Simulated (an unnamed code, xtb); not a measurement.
# Relative energy of two structures of C4H9GaS

Structure a: `C=C[CH2][Ga]([CH3])[SH]`, a singlet. Structure b: a singlet given by its coordinates. Both are isolated molecules in the gas phase, relaxed with B3LYP-D3(BJ)/def2-SVP; the shapes shown needn't be the lowest conformers.

a (Å):

```xyz
15

C     2.1946   -0.5101   -0.1337
C     1.0407   -1.1734    0.0296
C    -0.1847   -0.6542    0.6956
C    -3.4279    0.3968   -0.2938
Ga   -1.4938    0.1394   -0.6067
S    -0.6188    0.8372   -2.5251
H     2.3393    0.4961    0.2740
H     3.0367   -0.9552   -0.6695
H     0.9577   -2.1776   -0.4072
H    -0.7134   -1.4361    1.2644
H     0.0499    0.1662    1.3966
H    -3.9001   -0.5575   -0.0107
H    -3.9314    0.7928   -1.1873
H    -3.5806    1.1032    0.5387
H     0.6285    0.4221   -2.1859
```

b (Å):

```yaml
atoms:
  - { symbol: C, position_ang: [1.3099, 1.9790, 2.0540] }
  - { symbol: C, position_ang: [1.7278, 1.6458, 0.8222] }
  - { symbol: C, position_ang: [2.5669, 0.4720, 0.4556] }
  - { symbol: C, position_ang: [-0.0916, -1.4700, 1.2095] }
  - { symbol: Ga, position_ang: [1.4578, -1.1501, 0.0166] }
  - { symbol: S, position_ang: [-1.1377, -0.3731, 0.1116] }
  - { symbol: H, position_ang: [0.6738, 2.8515, 2.2236] }
  - { symbol: H, position_ang: [1.6048, 1.3992, 2.9353] }
  - { symbol: H, position_ang: [1.3947, 2.2697, -0.0182] }
  - { symbol: H, position_ang: [3.2244, 0.6923, -0.3986] }
  - { symbol: H, position_ang: [3.2003, 0.1555, 1.3029] }
  - { symbol: H, position_ang: [1.6931, -2.0819, -1.2244] }
  - { symbol: H, position_ang: [-0.5492, -2.4668, 1.1761] }
  - { symbol: H, position_ang: [-0.1021, -1.0830, 2.2356] }
  - { symbol: H, position_ang: [-0.7023, 0.7964, 0.6426] }
```

Close contacts (Å): C1–C2 1.34, C2–C3 1.49, C3–Ga5 2.01, C4–Ga5 1.98, C4–S6 1.87, Ga5–S6 2.71, C1–H7 1.09, C1–H8 1.10, C2–H9 1.10, C3–H10 1.10, C3–H11 1.10, C4–H13 1.10, C4–H14 1.10, Ga5–H12 1.57, S6–H15 1.36.

Question: Which of the two would you expect CCSD(T)/def2-SVP + ΔMP2/def2-TZVPP electronic energies to favour?

Answer: Structure a; the calculation gives E(b) − E(a) = +36.7 kcal/mol.

The same difference at several levels:

```tsv
level	geometry	E(b) − E(a) (kcal/mol)	departure from the last row (kcal/mol)	job, with rough time for the two
GFN2-xTB	GFN2-xTB	+35.0	−1.7	optimisation
HF/STO-3G	GFN2-xTB	+27.7	−9.0	single point, 1.9 s
r2SCAN-D4/def2-SVP	GFN2-xTB	+36.6	0.0	single point, 6.9 s
B3LYP-D3(BJ)/def2-SVP	B3LYP-D3(BJ)/def2-SVP	+36.2	−0.4	optimisation, 4.2 min
HF/def2-SVP	B3LYP-D3(BJ)/def2-SVP	+41.6	+4.9	part of the CCSD(T) run
MP2/def2-SVP	B3LYP-D3(BJ)/def2-SVP	+38.4	+1.7	part of the CCSD(T) run
CCSD(T)/def2-SVP	B3LYP-D3(BJ)/def2-SVP	+37.4	+0.7	single point
CCSD(T)/def2-SVP + ΔMP2/def2-TZVPP	B3LYP-D3(BJ)/def2-SVP	+36.7		single point, 2.4 min
```

None of the levels shown reverses the order. The largest departure from CCSD(T)/def2-SVP + ΔMP2/def2-TZVPP is that of HF/STO-3G, 9.0 kcal/mol. The last row adds to CCSD(T) the change of the MP2 difference between the two basis sets, here −0.7 kcal/mol.

With thermal terms from frequencies at re-optimised GFN2-xTB minima (ideal gas, soft modes damped towards free rotors, one conformer each, 298.15 K, 1 atm): the zero-point term adds −1.6 kcal/mol; ΔH is +34.5 and ΔG +36.1 kcal/mol.

The correlated steps freeze 18 core orbitals; the filled d shell of Ga is correlated, in a basis made for valence electrons. Codes used: unnamed code, xtb 6.7.1; the last row on 2 threads of Intel(R) Xeon(R) Processor @ 2.70GHz on a shared host.
